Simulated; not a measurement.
The structure below was handed to an optimiser as a first guess. C3H7Si (intended: SMILES [CH]1CC[SiH2]1), positions of C2 and Si4 exchanged.

```xyz
11

C      0.7832     0.9773    -0.0728
C      1.0281    -0.8331    -0.3844
C     -0.8186    -0.6520     0.1187
Si    -0.6500     0.8689     0.3053
H      1.3339     1.9048    -0.1157
H     -1.3091     1.4664    -0.3357
H     -0.8430     1.2031     1.3327
H     -1.1263    -1.1597     1.0289
H     -1.5441    -0.8983    -0.6535
H      1.8684    -1.6039     0.5374
H      1.2775    -1.2735    -1.7610
```
Charge 0, spin multiplicity 2.

Does this structure survive relaxation with PBE/def2-TZVP, unrestricted, and what comes out?

After 11 energy evaluations the energy has fallen by 331.4 kcal/mol and it is the intended molecule with like atoms exchanged. Against the start: Newly counted as bonds: C1–C2 (1.85 → 1.51 Å), C2–C3 (1.92 → 1.57 Å), C2–H10 (1.47 → 1.11 Å), C2–H11 (1.47 → 1.11 Å). The end point (Cs): minimum.

Final geometry:
Bond lengths (Å): C1–C2 1.509, C1–Si4 1.851, C1–H5 1.091, C2–C3 1.570, C2–H10 1.108, C2–H11 1.108, C3–Si4 1.910, C3–H8 1.097, C3–H9 1.097, Si4–H6 1.504, Si4–H7 1.504; angles (°): C2–C1–Si4 92.5, C2–C1–H5 125.3, Si4–C1–H5 142.2, C1–C2–C3 100.9, C1–C2–H10 112.8, C1–C2–H11 112.9, C3–C2–H10 112.7, C3–C2–H11 112.7, H10–C2–H11 105.1, C2–C3–Si4 88.4, C2–C3–H8 113.7, C2–C3–H9 113.6, Si4–C3–H8 116.2, Si4–C3–H9 115.9, H8–C3–H9 108.2, C1–Si4–C3 78.3, C1–Si4–H6 118.0, C1–Si4–H7 118.0, C3–Si4–H6 117.5, C3–Si4–H7 117.5, H6–Si4–H7 106.2.

At the end point <S²> = 0.75. Bonds are judged by distance (1.2 times the sum of covalent radii, 1.32 for bridging hydrogen, 1.5 where pieces are held stiffly; atoms across a flat four-ring of two O, N, S or halogen bridges, and doubly bridged s-block atoms, are not joined).
